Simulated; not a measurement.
A series at Nb: from `[CH3][Nb]([CH3])([CH3])=[O]`, ligands are replaced one by one, each step taking up H₂O and setting free CH₄; n counts the steps. PBE0-D4/def2-TZVP geometries. Each molecule was computed in one conformer, which needn't be the lowest.

| n | molecule | HOMO energy, ωB97M-V/def2-TZVPP (eV) |
| --- | --- | --- |
| 0 | `[CH3][Nb]([CH3])([CH3])=[O]` | -10.41 |
| 1 | `[CH3][Nb]([CH3])(=[O])[OH]` | -10.40 |
| 2 | `[CH3][Nb](=[O])([OH])[OH]` | ? |
| 3 | `[O]=[Nb]([OH])([OH])[OH]` | -11.74 |

Problem. By hand: fit a straight line y = ȳ + b (n − n̄) to the 3 given rows and predict n = 2.

Solution. n̄ = 1.333, ȳ = -10.850; Σ(n − n̄)(y − ȳ) = -2.220, Σ(n − n̄)² = 4.667, so b = -0.476 eV a step. Prediction: -10.850 + (-0.476) × (0.667) = -11.17 eV.

Problem. By hand: compare with the computed value, -10.44 eV, and give the steps along the whole series.

Solution. The line misses by 0.73 eV (computed minus predicted). Steps: 0.01, -0.04, -1.30 eV.

The steps change sign along the series, so a line is a poor guide. The highest orbital can change its character along such a series. The miss is 54.5 % of the series' range.

Wall times of runs on species here (8 to 14 atoms): PBE0-D4/def2-TZVPP single point (4 runs), 1.9 to 4.4 s each; PBE0-D4/def2-TZVP vibrational analysis (4 runs), 87 s to 4.3 min each. They ran on 4 to 8 threads of various AMD EPYC and Arm Neoverse processors. The hosts were shared with other jobs. The program was a development build.
